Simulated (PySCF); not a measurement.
## Telling isomers of C8H11N apart by NMR

All values are calculated (PySCF 2.14): shieldings: GIAO PBE0/pcSseg-1, structure optimised with GFN2-xTB. Gas phase, non-relativistic Hamiltonian, one conformer, one averaged value for each set of equivalent atoms.

Chemical shifts δ = σref − σ; TMS for ¹H, ¹³C, all at this level. Where no couplings were computed, multiplicities follow the n + 1 count of equivalent neighbours, and m marks all less simple cases (inequivalent or close neighbours, rings, F or P nearby). Shifts are as computed. Against solution values, carbons near 30 ppm lie about +3 ppm off and those near 130 ppm about +5 ppm. Of 1211 compounds with measured shifts, 218 miss one by over three times the rms of a fit or turn the order of signals round; such compounds aren't used in these exercises. OH and NH positions are gas-phase values without hydrogen bonding to other molecules.

(1) Tabulate the signals of `CCc1ccccc1N`, `CNCc1ccccc1`, `CN(C)c1ccccc1` and their relative energies.

(2) What is the quickest way to tell CCc1ccccc1N from CNCc1ccccc1?

(3) What is the quickest way to tell CCc1ccccc1N from CN(C)c1ccccc1?

(4) What is the quickest way to tell CNCc1ccccc1 from CN(C)c1ccccc1?

Results:

(1) 
```tsv
SMILES	carbon types	δC	δH	E rel. (kcal/mol)
CCc1ccccc1N	2×C 4×CH 1×CH2 1×CH3	149.0, 135.6, 133.0, 131.0, 122.9, 118.3, 29.5, 17.7	7.32 (m, 1H), 7.30 (d, 1H), 6.91 (m, 1H), 6.73 (d, 1H), 3.42 (br s, 2H), 2.57 (q, 2H), 1.10 (t, 3H)	0.0
CNCc1ccccc1	1×C 5×CH 1×CH2 1×CH3	147.0, 135.4, 133.6, 132.7, 63.1, 40.7	7.72 (m, 2H), 7.60 (m, 2H), 7.54 (m, 1H), 3.68 (s, 2H), 2.76 (s, 3H), -0.06 (br s, 1H)	12.8
CN(C)c1ccccc1	1×C 5×CH 2×CH3	153.0, 134.8, 121.1, 114.9, 42.6	7.52 (m, 2H), 6.97 (t, 1H), 6.69 (d, 2H), 3.05 (s, 6H)	13.4
```

Energies are electronic energies at PBE0/pcSseg-1 on these geometries, without zero-point or thermal terms, each for the one conformer computed, which needn't be the lowest.

(2) Count the carbon signals: 8 against 6. The first has an sp3 CH2 on an aromatic ring at 29.5 ppm, the second an sp3 CH2 bonded to N, on an aromatic ring at 63.1 ppm. Their most deshielded carbons lie at 149.0 and 147.0 ppm. In the proton spectra the most deshielded non-exchanging signals are 7.32 (m, 1H) and 7.72 (m, 2H).

(3) Count the carbon signals: 8 against 5. The first has an sp3 CH2 on an aromatic ring at 29.5 ppm, the second a methyl carbon bonded to N (CH3) at 42.6 ppm. Their most deshielded carbons lie at 149.0 and 153.0 ppm.

(4) Count the carbon signals: 6 against 5. The first has an sp3 CH2 bonded to N, on an aromatic ring at 63.1 ppm, the second an aromatic CH at 114.9 ppm. Their most deshielded carbons lie at 147.0 and 153.0 ppm.

Cost: 3 timed runs behind this (PBE0/pcSseg-1 NMR shielding; inputs of 20 atoms) took 40 to 55 s of wall time each, on one thread (processor not recorded).
